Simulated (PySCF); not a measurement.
Molecule: 2-Chloropyrimidine, C$_{4}$H$_{3}$ClN$_{2}$.

Bonds (- single, = double, # triple, : aromatic): Cl1-C2 1.727 Å, C2:N3 1.323 Å, N3:C4 1.330 Å, C4:C5 1.393 Å, C5:C6 1.392 Å, C6:N7 1.330 Å, N7:C2 1.323 Å. C4 carries H8; C5 carries H9; C6 carries H10.

Spin–spin couplings on one PBE0-D3(BJ)/def2-SVP geometry, PySCF, gas phase, non-relativistic, equivalent pairs averaged (spin–dipole term only in couplings to heteroatoms); isotopes ¹³C, ¹H, ¹⁵N; basis pcJ-1.

**Question.** How do the couplings (Hz) change with the functional? Times are CPU seconds on shared hosts with different chips, so compare them loosely.

**Answer.** 
```
functional  functions  ¹J(C4,H8)  ¹J(C5,H9)  ¹J(C4,C5)  ¹J(N3,C4)  ¹J(C2,N3)  ²J(N3,H8)  ²J(C5,H8)  core-s
       LDA        223      150.8      139.6       40.7        6.2        4.6      -12.1        8.2      28
       PBE        223      177.2      162.9       51.0        4.4        3.5      -13.6        8.8      42
       KT2        223      191.5      174.1       40.3        9.1        9.4      -15.9        9.8      45
     B3LYP        223      191.6      177.9       58.1        1.0       -0.3      -13.6        8.6      30
      PBE0        223      182.7      169.0       56.1        1.3       -0.4      -12.7        7.4      55
     B97-2        223      175.1      161.5       55.3        1.1        0.1      -12.5        7.4      55
 BHandHLYP        223      205.0      191.2       68.6       -5.0       -7.4      -12.5        6.3      39
 CAM-B3LYP        223      189.2      176.1       57.4        0.1       -1.8      -13.3        8.2      52
``` Left out for a near triplet instability: HF/pcJ-1.
